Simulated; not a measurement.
Someone proposes this structure and relaxes it. H8O2Si3 (intended: SMILES O[SiH2][SiH2]O[SiH3]), all coordinates scaled by 1.40.

```xyz
13

O      4.5348     0.4068    -1.1405
Si     2.9971    -0.1371     0.6236
Si     0.0682     0.0276    -0.4551
O     -1.4567    -0.5184     1.3267
Si    -3.6635    -0.3550     0.3773
H      4.2781     1.7380    -1.4305
H      3.2301     1.1929     2.1779
H      3.3692    -2.0475     1.2933
H     -0.1364    -1.3118    -2.0076
H     -0.2753     1.9444    -1.1289
H     -3.8775    -1.6964    -1.1724
H     -4.0152     1.5624    -0.2912
H     -5.0529    -0.8058     1.8274
```
Charge 0, spin multiplicity 1.

Calculation: PBE0/def2-TZVP, restricted.

After 26 energy evaluations the energy has fallen by 2106.6 kJ/mol and the intended bonds are there. Against the start: Newly counted as bonds: O1–Si2 (2.40 → 1.66 Å), O1–H6 (1.39 → 0.96 Å), Si2–Si3 (3.13 → 2.35 Å), Si2–H7 (2.06 → 1.49 Å), Si2–H8 (2.06 → 1.48 Å), Si3–O4 (2.41 → 1.64 Å), Si3–H9 (2.06 → 1.49 Å), Si3–H10 (2.06 → 1.49 Å), and likewise O4–Si5 and the three Si5–H bonds. The end point (C1): very flat minimum (lowest mode 19 cm⁻¹; its symmetry is not resolved).

Final geometry:
```xyz
13

O      3.4422     0.2786    -0.4424
Si     2.1225    -0.0974     0.4848
Si     0.1242     0.1269    -0.7398
O     -1.1475    -0.0873     0.2775
Si    -2.7665    -0.2789     0.4074
H      3.5227     1.1810    -0.7536
H      2.0464     0.7680     1.6988
H      2.3291    -1.5017     0.9190
H      0.0501    -0.8605    -1.8549
H      0.0508     1.4852    -1.3580
H     -3.2366    -1.3366    -0.5260
H     -3.4612     0.9949     0.0839
H     -3.0762    -0.6721     1.8032
```

Another start of this set ends 132.8 kJ/mol lower at this level ([SiH3]O[SiH2]O[SiH3]; C2). Bonds are judged by distance (1.2 times the sum of covalent radii, 1.32 for bridging hydrogen, 1.5 where pieces are held stiffly; atoms across a flat four-ring of two O, N, S or halogen bridges, and doubly bridged s-block atoms, are not joined).
